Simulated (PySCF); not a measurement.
Two species compared at the same levels of theory.

First species: C5H14SSi.
SMILES: `CC[C@@H](C)CS[SiH3]`

Second species: C₅H₁₄SSi.
SMILES: `CC(C)CCS[SiH3]`

Levels: B3LYP/def2-SVPD for dipole moment, HOMO energy, LUMO energy, HOMO–LUMO gap, static isotropic polarisability and electronic spatial extent ⟨r²⟩ about the centre of nuclear charge; TDDFT B3LYP/def2-SVPD for lowest singlet excitation; TDA B3LYP/def2-SVPD for lowest triplet excitation (Tamm–Dancoff); ΔSCF B3LYP/def2-SVPD for vertical ionisation energy; PBE0-D3(BJ)/def2-SVP for rotational constant A and rotational constant C. Geometries: PBE0-D3(BJ)/def2-SVP. Each structure is a single optimised conformer of the isolated species, non-relativistic unless stated; the electronic structure was computed with PySCF and density fitting.

The conformers computed, where there is a choice (atom-mapped SMILES and torsion angles):
- `[CH3:1][CH2:2][C@@H:3]([CH3:4])[CH2:5][S:6][SiH3:7]`: C1–C2–C3–C4 -63°, C2–C3–C5–S6 173°, C3–C5–S6–Si7 -67°
- `[CH3:1][CH:2]([CH3:3])[CH2:4][CH2:5][S:6][SiH3:7]`: C1–C2–C4–C5 64°, C2–C4–C5–S6 -178°, C4–C5–S6–Si7 -68°

Task: Which has the higher dipole moment?

Result: The second: 1.83 D against 1.75 D, a difference of 0.08 D.

Task: Which of the two has the higher ⟨r²⟩, and by how much?

Result: The second: 1846 bohr² against 1627 bohr², a difference of 219 bohr².

Task: Which of the two has the higher static isotropic polarisability, and by how much?

Result: The second: 113.7 au against 112.3 au, a difference of 1.4 au.

Task: Which has the higher rotational constant A?

Result: The second: 3.320 GHz against 3.181 GHz, a difference of 0.139 GHz.

Task: Which of the two has the higher rotational constant C, and by how much?

Result: The first: 0.794 GHz against 0.635 GHz, a difference of 0.159 GHz.

On the first: The vertical singlet–triplet gap S1 − T1 is 0.31 eV (TDDFT singlet less Tamm–Dancoff triplet; S1: HOMO→LUMO, weight 0.93; T1: HOMO→LUMO, weight 0.85). A dipole of 1.75 D is allowed in C1, and pure rotational transitions are dipole-allowed.

On the second: The polarisability is 16.84 Å³ as a volume (1 au = 0.148185 Å³), or 1.54 au for each of the 74 electrons. The ΔSCF ionisation energy exceeds −ε(HOMO) by 2.18 eV with B3LYP.

Wall times with 21 atoms in the input: PBE0-D3(BJ)/def2-SVP geometry optimisation (2 runs), 3 to 6 min each; TDDFT B3LYP/def2-SVPD (2 runs), 4.2 to 5.3 min each. They ran on one thread of Arm Neoverse N1 or Intel Xeon at 2.5 GHz. This isn't a like-for-like benchmark. The hosts were shared, so the times are rough.
